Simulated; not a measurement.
A set of 12 reactions (substitution), with CCSD(T)/CBS values in kJ/mol:

```json
{"reaction": "`[SiH3]S/C=C/S` + H–F → `F/C=C\\S` + `[SiH3]S`", "ΔE": "39.5"}
{"reaction": "`COCN` + `BN` → `BNCOC` + NH₃", "ΔE": "-1.6"}
{"reaction": "`C=C(CC)C(=O)O` + `C[SiH2]O` → `CCO[SiH2]C` + `C=CC(=O)O`", "ΔE": "57.1"}
{"reaction": "`C[SiH2]S[SiH2]F` + `OB(F)F` → `COB(F)F` + `F[SiH2]S[SiH3]`", "ΔE": "105.0"}
{"reaction": "`CO[CH2][AlH][CH3]` + `CC(=N)O` → `COC(C)=N` + `CO[CH2][AlH2]`", "ΔE": "85.0"}
{"reaction": "`COC(C)(C)C` + `[NH2][In]([F])[F]` → `CC(C)(C)[NH][In]([F])[F]` + CH₃OH", "ΔE": "-7.1"}
{"reaction": "`CCC1=CS1` + `FC1NCO1` → `CN1COC1F` + `CC1=CS1`", "ΔE": "18.2"}
{"reaction": "`C=C(CC)C(=O)O` + `[OH][SnH2][SH]` → `C[O][SnH2][SH]` + `C=C(C)C(=O)O`", "ΔE": "66.2"}
{"reaction": "`C[O][Sn][CH3]` + `NB(F)[SiH3]` → `CNB(F)[SiH3]` + `[CH3][Sn][OH]`", "ΔE": "-23.1"}
{"reaction": "`CNC(C)=O` + `[CH3][Al]([OH])[OH]` → `C[O][Al]([CH3])[OH]` + `CNC=O`", "ΔE": "86.0"}
{"reaction": "`CCC(C)CS` + `[OH][GaH2]` → `CC[O][GaH2]` + `CCCS`", "ΔE": "57.4"}
{"reaction": "`CO[SiH](S)Cl` + `[OH][SnH]([Cl])[Cl]` → `C[O][SnH]([Cl])[Cl]` + `O[SiH](S)Cl`", "ΔE": "-3.0"}
```

Calculated with an electronic-structure code (gas phase, PBE0-D4/def2-TZVP geometries, no zero-point term in ΔE). CBS: MP2 limit from def2 TZ/QZ plus the TZ coupled-cluster correction, frozen cores. This one scheme is used for every species. Double bonds are as drawn, so ΔE can hold a change between cis and trans. Functionals use def2-TZVPP. def2 core potentials past Kr. For Ga, In, Sn outer-core shells are correlated without core-valence functions, which leaves a few kJ/mol of doubt a bond. Scalar relativity is left out up to krypton. Each species was taken in one conformer, which may not be the lowest.

**Question.** Give the mean, mean absolute and largest difference (level minus CCSD(T)/CBS, kJ/mol) for: PBE-D4, r2SCAN-D4, PBE0-D4, ωB97M-V, B2PLYP, PBE, r2SCAN, PBE0, HF/def2-TZVPP, SCS-MP2/def2-TZVPP, MP2/def2-QZVPP, SCS-MP2/def2-QZVPP, HF/CBS(def2), MP2/CBS(def2). (An estimate is asked.)

**Answer.** The program gave:
```tsv
level	mean	mean absolute	largest
PBE-D4	-2.0	4.4	-9.5
r2SCAN-D4	-1.3	4.8	-15.1
PBE0-D4	-0.8	3.0	-7.8
ωB97M-V	-1.1	4.0	-15.8
B2PLYP	-3.0	5.8	-13.3
PBE	-3.1	6.3	-17.0
r2SCAN	-1.7	5.4	-17.4
PBE0	-1.8	4.7	-14.5
HF/def2-TZVPP	-8.3	13.9	-31.0
SCS-MP2/def2-TZVPP	-0.9	1.9	-5.9
MP2/def2-QZVPP	3.7	4.6	13.2
SCS-MP2/def2-QZVPP	-0.3	1.3	-4.2
HF/CBS(def2)	-8.6	14.1	-31.0
MP2/CBS(def2)	4.2	5.5	15.7
```

The largest T1 diagnostic in the set is 0.017, for `C[O][Sn][CH3]` (customary mark 0.02).

CCSD(T)/CBS is a level of theory with its own doubt, and the functionals carry their triple-zeta basis error, so these figures describe this set and don't rank the functionals.

Wall times of runs on species here (2 to 18 atoms): PBE-D4/def2-TZVPP single point (47 runs), 0.2 to 7 s each on 2 to 4 threads, plus one NVIDIA H100 GPU for 5 of the runs; B97M-V/def2-TZVPP single point (36 runs), 0.45 to 19 s each on 2 to 4 threads, plus one NVIDIA H100 GPU for 4 of the runs; MP2/def2-QZVPP single point (35 runs), 4.1 to 35 s each on 2 to 4 threads, plus one NVIDIA H100 GPU for 7 of the runs; PBE0-D4/def2-TZVP vibrational analysis (32 runs), 1.2 s to 8.5 min each on 2 to 4 threads, plus one NVIDIA H100 GPU for 3 of the runs. They ran on various AMD EPYC, Arm Neoverse and Intel Xeon processors (where recorded). Some hosts and some GPUs were shared, so the times are rough. The program was a development build.
